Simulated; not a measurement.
Consider the formal hydrolysis of a C–Br bond: `OC(F)(Cl)Br` + H₂O → `OC(O)(F)Cl` + HBr.

Gas-phase electronic energies from the program, PBE0-D4/def2-TZVP geometries. CCSD(T)/CBS is the MP2 limit (def2-TZVPP, def2-QZVPP) plus CCSD(T) − MP2 in def2-TZVPP, frozen cores. This one scheme is used for every species. Functionals use def2-TZVPP. B3LYP here is the variant with VWN-RPA as its local correlation; programs differ in this. For Br outer-core shells are correlated without core-valence functions, which leaves a few kJ/mol of doubt a bond. Scalar relativity is left out up to krypton. One conformer a species, not always the lowest.

```
             level  ΔE (kJ/mol)  difference from CCSD(T)/CBS
           BLYP-D4        -28.8                          4.8
          B3LYP-D4        -37.3                         -3.7
           ωB97M-V        -43.0                         -9.4
               PBE        -34.8                         -1.2
         CAM-B3LYP        -50.0                        -16.4
           LC-ωPBE        -48.9                        -15.3
     CCSD/def2-SVP        -79.6                        -46.0
CCSD(T)/def2-TZVPP        -42.3                         -8.7
SCS-MP2/def2-QZVPP        -32.3                          1.3
     MP2/CBS(def2)        -24.4                          9.2
       CCSD(T)/CBS        -33.6                            0
```

Largest T1 diagnostic among the species: 0.011.

Leaving LDA and LC-ωPBE aside and taking each functional with its dispersion term where it has one, the values, not all of them listed here, spread over 18.8 kJ/mol, from BHLYP-D4 to revPBE-D4. LDA lies −10.0 kJ/mol from PBE without D4. From r2SCAN to r2SCAN0 (25 % exact exchange), in def2-TZVPP and without D4, ΔE moves by −5.6 kJ/mol.

CCSD(T)/CBS has its own doubt, a few kJ/mol and more with outer-core shells, so smaller differences from it don't rank the levels.

Wall times of runs on species here (2 to 7 atoms): BLYP-D4/def2-TZVPP single point (4 runs), 0.2 to 2.5 s each; LC-wPBE/def2-TZVPP single point (3 runs), 0.55 to 2.8 s each; B97M-V/def2-TZVPP single point (4 runs), 0.55 to 9 s each; CCSD(T)/def2-TZVPP single point (4 runs), 0.3 s to 1.9 min each. They ran on 2 to 4 threads of AMD EPYC 7R13 or Arm Neoverse V1 (where recorded). Some hosts were shared, so the times are rough. The program was a development build.
